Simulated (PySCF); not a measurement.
## Orbital energies and ionisation energy

CH9ClGe3.
Geometry (PBE0-D3(BJ)/def2-SVP, Å), atoms numbered from 1 in this order:
```xyz
14
CH9ClGe3 angstrom
Cl    -0.850   -1.096    2.193
C     -0.927   -1.649    0.493
Ge    -0.077   -0.284   -0.658
Ge    -1.309    1.778   -0.348
Ge     2.236   -0.096    0.044
H     -1.984   -1.797    0.232
H     -0.407   -2.615    0.427
H     -0.169   -0.768   -2.125
H     -2.822    1.484   -0.340
H     -1.005    2.757   -1.498
H     -0.921    2.444    0.983
H      2.818   -1.501    0.296
H      3.071    0.595   -1.050
H      2.339    0.728    1.338
```

Level: CAM-B3LYP/def2-SVPD (PySCF). Frontier orbitals with their largest atomic shares (Löwdin; up to four atoms above 4 %):

```json
{"orbital": "HOMO−3", "ε (eV)": "-10.10", "main atoms": "Cl1 76 %, C2 13 %"}
{"orbital": "HOMO−2", "ε (eV)": "-9.99", "main atoms": "Ge3 30 %, H8 20 %, Cl1 14 %, Ge5 11 %"}
{"orbital": "HOMO−1", "ε (eV)": "-9.35", "main atoms": "Cl1 41 %, C2 24 %, Ge3 15 %, Ge4 4 %"}
{"orbital": "HOMO", "ε (eV)": "-8.97", "main atoms": "?"}
{"orbital": "LUMO", "ε (eV)": "0.40", "main atoms": "Ge4 20 %, Ge5 20 %, Ge3 16 %, H9 8 %"}
{"orbital": "LUMO+1", "ε (eV)": "0.80", "main atoms": "Ge3 17 %, Ge5 16 %, Ge4 15 %, Cl1 10 %"}
{"orbital": "LUMO+2", "ε (eV)": "0.85", "main atoms": "Ge4 22 %, Ge5 21 %, Ge3 18 %, H14 7 %"}
```

Task: What vertical ionisation energy does ΔSCF give, and how far is −ε(HOMO) from it?

Result: ΔSCF: 9.61 eV (927 kJ/mol; threshold wavelength 129 nm); ⟨S²⟩ of the doublet left behind is 0.758, against 0.75 for a pure doublet. −ε(HOMO) is 8.97 eV, 0.64 eV below it. In exact Kohn–Sham theory the two would be equal; CAM-B3LYP (range-separated hybrid) falls short of its own ΔSCF value by 7 %. Holes in the HOMO−1 and HOMO−2 were tried too where these lie within 1.2 eV of the HOMO; the lowest converged state counts.

Task: On which atoms does the HOMO lie?

Result: Ge3 (germanium bonded to C, 2 Ge and H) 30 %, Ge5 (germanium bonded to Ge and 3 H) 22 %, Ge4 (germanium bonded to Ge and 3 H) 21 %, H9 (Ge–H hydrogen) 5 %, so no atom holds as much as 40 %. The HOMO−1 lies 0.38 eV lower.

Task: Shift the occupied levels rigidly so that −ε(HOMO) equals the ΔSCF value. What binding energies result?

Result: The shift is +0.64 eV: HOMO 9.61, HOMO−1 9.99, HOMO−2 10.63, HOMO−3 10.74 eV. A rigid shift is only a rough guide to the deeper ionisations.

Task: What total energies stand behind the ΔSCF value?

Result: E(N) = -6734.12591 Eh and E(N − 1) = -6733.77291 Eh at the same geometry, 0.35300 Eh apart.

Task: With α = 126.9 au, estimate the like-pair dispersion coefficient by London's formula C6 = (3/4)α²I.

Result: I = 0.3530 Eh, so C6 ≈ 4260 au, a rough estimate.

Task: What kinetic energy would electrons from this vertical process carry with He I light (21.218 eV)?

Result: 21.22 − 9.61 = 11.61 eV.

One conformer (not necessarily the lowest) at the PBE0-D3(BJ)/def2-SVP geometry, without solvent, vibrations or thermal averaging. The calculation is non-relativistic, for germanium too.

The TDDFT CAM-B3LYP/def2-SVPD run behind this (14 atoms in its input) needed 2.4 min on one thread (processor not recorded).
